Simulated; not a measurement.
Valence configurations of Rf2+ (all share [Rn]). All-electron calculation, scalar-relativistic Kohn-Sham, LDA (Slater exchange, Perdew-Wang correlation), spin-polarised, spherical densities, point nucleus; open shells are filled with parallel spins first (spin-orbit coupling, left out, can overturn this in heavy ions). Program: a radial shooting solver on a logarithmic mesh with Libxc functionals. Energies are relative to 5f14 7s2; eigenvalues in eV for spin up.

valence           E (eV)  moment (Bohr magnetons)    e(5f)    e(6d)    e(7p)    e(7s)
5f14 7s2           0.000                        0  -36.460        -        -  -20.717
5f14 6d0.5 7s1.5   0.952                        1  -35.589  -18.283        -  -20.615
5f14 7s1 7p1       7.249                        2  -38.306        -  -14.293  -22.344
5f13.5 6d0.5 7s2   9.377                        1  -39.444  -19.564        -  -21.310
5f13.5 6d1 7s1.5  10.005                        2  -38.534  -19.213        -  -21.179
5f13.5 7s2 7p0.5  12.657                        1  -41.316        -  -14.025  -22.277
5f13 6d1 7s2      19.581                        2  -42.428  -20.500        -  -21.852
5f13 6d2 7s1      19.971                        4  -40.534  -19.695        -  -21.504
5f13 6d1 7s1 7p1  26.828                        4  -44.214  -22.189  -14.816  -23.399
5f12 6d2 7s2      42.514                        4  -48.410  -22.281        -  -22.818

NIST lists [Rn] 5f14 7s2 as the ground configuration; this level of theory agrees among the configurations tried. The energies are those of spherical high-spin densities, not of single terms.

Run times: 10 timed runs behind this took 0.38 to 0.41 s of wall time each (median 0.4 s), on one thread (processor not recorded).
